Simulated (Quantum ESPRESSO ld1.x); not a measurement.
All-electron atom: Md37+ in [Kr] 4d10 4f14 5s2 5p2. Calculated with ld1.x of Quantum ESPRESSO 7.5: Dirac Kohn-Sham, relativistic LDA (MacDonald-Vosko exchange, VWN5 correlation), spin-unpolarised, spherical densities, point nucleus; open shells fill j = l - 1/2 first.

Unscreened Slater integrals over Kohn-Sham orbitals (hartree). Large and small components are both included. Empty in this configuration: 5p3/2.

| integral | value |
|---|---|
| F0(5p1/2,5p1/2) | 1.7099 |
| F0(5p1/2,5s1/2) | 1.7212 |
| G1(5p1/2,5s1/2) | 1.1814 |
| F0(5p1/2,4f7/2) | 2.0502 |
| G4(5p1/2,4f7/2) | 0.22381 |
| F0(5p1/2,4f5/2) | 2.0574 |
| G2(5p1/2,4f5/2) | 0.23743 |
| F0(5p1/2,5p3/2) | 1.6213 |
| G2(5p1/2,5p3/2) | 0.79410 |
| F0(5s1/2,5s1/2) | 1.7332 |
| F0(5s1/2,4f7/2) | 2.0699 |
| G3(5s1/2,4f7/2) | 0.24119 |
| F0(5s1/2,4f5/2) | 2.0770 |
| G3(5s1/2,4f5/2) | 0.23525 |
| F0(5s1/2,5p3/2) | 1.6306 |
| G1(5s1/2,5p3/2) | 1.0217 |
| F0(4f7/2,4f7/2) | 3.1037 |
| F2(4f7/2,4f7/2) | 1.6350 |
| F4(4f7/2,4f7/2) | 1.0644 |
| F6(4f7/2,4f7/2) | 0.77793 |
| F0(4f7/2,4f5/2) | 3.1289 |
| F2(4f7/2,4f5/2) | 1.6446 |
| F4(4f7/2,4f5/2) | 1.0699 |
| G2(4f7/2,4f5/2) | 1.6238 |
| G4(4f7/2,4f5/2) | 1.0569 |
| G6(4f7/2,4f5/2) | 0.77238 |
| F0(4f7/2,5p3/2) | 1.8971 |
| F2(4f7/2,5p3/2) | 0.62637 |
| G2(4f7/2,5p3/2) | 0.18032 |
| G4(4f7/2,5p3/2) | 0.17355 |
| F0(4f5/2,4f5/2) | 3.1549 |
| F2(4f5/2,4f5/2) | 1.6554 |
| F4(4f5/2,4f5/2) | 1.0762 |
| F0(4f5/2,5p3/2) | 1.9032 |
| F2(4f5/2,5p3/2) | 0.61922 |
| G2(4f5/2,5p3/2) | 0.17677 |
| G4(4f5/2,5p3/2) | 0.17013 |
| F0(5p3/2,5p3/2) | 1.5509 |
| F2(5p3/2,5p3/2) | 0.82813 |

Timing: the calculation behind this needed 0.82 s (wall time) on one thread of Intel Xeon at 2.6 GHz. The host was shared, so the time is rough.
